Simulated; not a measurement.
Cost and result up the ladder for cyclo-(Cl2GeNMe)2 (C2H6Cl4Ge2N2) (16 atoms). Charge 0, multiplicity 1. Geometry: PBE-D4/def2-SVP.

Cartesian coordinates in Å:
```
Ge -0.595 1.186 0.148
Cl 0.383 3.035 0.712
Cl -2.685 1.673 -0.135
N -0.174 -0.241 1.254
C 0.184 -0.232 2.663
Ge 0.600 -1.185 -0.142
Cl -0.296 -3.070 -0.715
Cl 2.710 -1.584 0.146
N 0.111 0.209 -1.250
C -0.188 0.232 -2.671
H 1.157 0.265 2.876
H -0.601 0.286 3.253
H 0.239 -1.270 3.049
H -0.318 -0.800 -3.062
H -1.140 0.770 -2.865
H 0.614 0.725 -3.262
```

Hardware A = 2 threads of AMD EPYC 7R13 on a shared host and a share (18 GiB) of an NVIDIA H100 80GB HBM3; B = 2 threads of AMD EPYC 7R13 on a shared host. Times are rough, and most runs start from the orbitals of an earlier one. ωB97M-V/def2-TZVP serves as the yardstick here, not as an exact answer. Differences are given only for rows in sets of like size (and for xTB, whose basis is part of the method), since another set adds its own error. Binding counts from free atoms at the same level (Ge triplet, Cl doublet, N quartet, C triplet, H doublet; other spins of the atoms weren't run), without zero-point energy or a counterpoise term.

The 6-31G sets use Cartesian d functions. LC-ωPBE has ω = 0.4 bohr⁻¹. B3LYP takes the VWN-RPA correlation. Correlated methods freeze 42 core orbitals; core or outer-core shells of Ge are correlated, in sets that lack core-valence functions. The rows differ in basis, and correlated rows in double-zeta sets carry the largest basis error. Single mean-field runs in def2-TZVP are fitted with def2-universal-jkfit.

Correlated methods converge slowly with the basis, most of all in double-zeta sets.

```csv
level,functions,wall time,binding energy per atom (eV),difference from ωB97M-V/def2-TZVP (eV)
MP2/def2-TZVP [A],404,2.3 s,3.62,-0.02
PBE0-D4/def2-TZVP [A],404,2.4 s,3.67,0.02
PBE-D4/def2-TZVP (with forces) [A],404,2.4 s,3.75,0.10
LC-ωPBE/def2-TZVP [A],404,2.5 s,3.61,-0.04
r2SCAN-D4/def2-TZVP [A],404,2.7 s,3.66,0.01
HF/6-31G [B],158,4.9 s,2.20,–
PBE-D4/def2-SVP [B],222,6.5 s,3.77,–
CCSD(T)/def2-SVP [A],222,7 s,3.39,–
ωB97M-V/def2-TZVP (with forces) [A],404,7.5 s,3.64,0.00
B3LYP-D4/6-31G [B],158,8.5 s,3.44,–
PBE0-D4/def2-SVP [B],222,12 s,3.69,–
```
